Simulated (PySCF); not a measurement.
This PySCF input asks for the NMR shieldings of `InChI=1S/C3H8N2OSi2/c1-5-3-6-8(7)2-4/h8H,1,3H2,7H3/t8-/m1/s1`; the geometry comes from GFN2-xTB.

```python
import basis_set_exchange as bse
import numpy as np
from pyscf import gto, dft
from pyscf.prop import nmr

atoms = """
C     2.230397   -0.534220   -0.595037
N     1.011776   -0.629755   -0.331851
C     0.546914   -1.227819    0.879981
O    -0.564458   -0.559469    1.348524
Si   -1.294028    0.673884    0.549178
Si   -1.686373    0.231772   -1.680247
C    -0.171339    2.178624    0.669290
N     0.548480    3.070728    0.697931
H     3.030695   -0.899051    0.054442
H     2.515483   -0.069264   -1.526555
H     1.315720   -1.244323    1.672679
H     0.261463   -2.266881    0.649599
H    -2.347824    0.903426    1.537056
H    -1.645346   -1.205042   -1.978321
H    -3.028175    0.699343   -2.058053
H    -0.730986    0.886991   -2.577410
"""
names = dict.fromkeys(["C", "N", "O", "Si", "H"], "pcSseg-1")
basis = {el: gto.basis.parse(bse.get_basis(n, elements=[el], fmt="nwchem")) for el, n in names.items()}
mol = gto.M(atom=atoms, basis=basis, charge=0, verbose=0)
mf = dft.RKS(mol, xc="PBE0")
mf.grids.level = 2
mf.grids.alignment = dft.numint.BLKSIZE   # the property module wants whole blocks of grid points
mf.conv_tol = 1e-9
mf.kernel()

calc = nmr.RKS(mf)   # GIAO
C = mf.mo_coeff
Co = C[:, mf.mo_occ > 0]
resp = mf.gen_response(singlet=True, hermi=2)
def vind(x):   # induced exchange potential for any number of trial vectors
    d = np.einsum("pi,xij,qj->xpq", C, 2 * x.reshape(-1, C.shape[1], Co.shape[1]), Co, optimize=True)
    return np.einsum("xpq,pi,qj->xij", resp(d - d.transpose(0, 2, 1)), C, Co, optimize=True).ravel()
mo1, _ = nmr.rhf.solve_mo1(calc, with_cphf=vind)
sigma = calc.kernel(mo1)
for i, s in enumerate(sigma):   # ppm
    w = np.linalg.eigvalsh((s + s.T) / 2)
    print("%2d %-2s iso %8.1f  s11 %8.1f  s22 %8.1f  s33 %8.1f" % (i, mol.atom_pure_symbol(i), w.mean(), *w))
```

Question: What does it print?

Answer: 
```
 0 C  iso     27.8  s11    -71.1  s22     22.6  s33    131.9
 1 N  iso   -126.7  s11   -443.4  s22   -154.8  s33    218.0
 2 C  iso     99.8  s11     77.0  s22     97.9  s33    124.6
 3 O  iso    291.2  s11    239.8  s22    283.1  s33    350.8
 4 Si iso    395.2  s11    323.0  s22    404.9  s33    457.7
 5 Si iso    460.9  s11    440.4  s22    464.2  s33    478.0
 6 C  iso     58.6  s11    -57.0  s22    -56.0  s33    288.9
 7 N  iso    -89.1  s11   -278.9  s22   -270.4  s33    282.0
 8 H  iso     23.8  s11     21.1  s22     23.9  s33     26.5
 9 H  iso     24.1  s11     22.0  s22     23.4  s33     27.1
10 H  iso     26.6  s11     22.9  s22     25.7  s33     31.1
11 H  iso     26.0  s11     22.5  s22     24.7  s33     30.6
12 H  iso     26.5  s11     23.4  s22     24.6  s33     31.4
13 H  iso     28.0  s11     24.9  s22     26.5  s33     32.5
14 H  iso     28.3  s11     24.9  s22     25.5  s33     34.4
15 H  iso     27.9  s11     24.6  s22     26.5  s33     32.5
```

These numbers come from an equivalent density-fitted implementation of the same equations, which agrees with the script to about 0.01 ppm for H and up to a few tenths of a ppm for heavy atoms, so last digits may differ.

Question: Turn these shieldings into chemical shifts. Scale: ¹³C (σref 186.93), ²⁹Si (σref 349.16), ¹H (σref 31.72) against TMS; NH3 for ¹⁵N (σref 267.73); H2O for ¹⁷O (σref 336.08) (reference shieldings calculated alike).

Answer: Averaging equivalent atoms: C 0: 159.1; C 6: 128.3; C 2: 87.1; N 1: 394.4; N 7: 356.8; O 3: 44.8; Si 4: -46.0; Si 5: -111.7; H 8: 7.88; H 9: 7.57; H 11: 5.76; H 12: 5.23; H 10: 5.16; H 13/14/15: 3.68 ppm. Experimental scales use liquid or dissolved standards, which lie at an offset from isolated NH3 (liquid NH3: subtract about 20 ppm) and H2O (liquid H2O: subtract about 36 ppm). Unscaled 15N shifts of sp2 nitrogen come out 20 to 40 ppm too high even then.

Size and cost of the density-fitted run: 190 basis functions, 32 s wall time on 1 thread of an Arm Neoverse V1, shared host; peak memory 0.8 GiB.
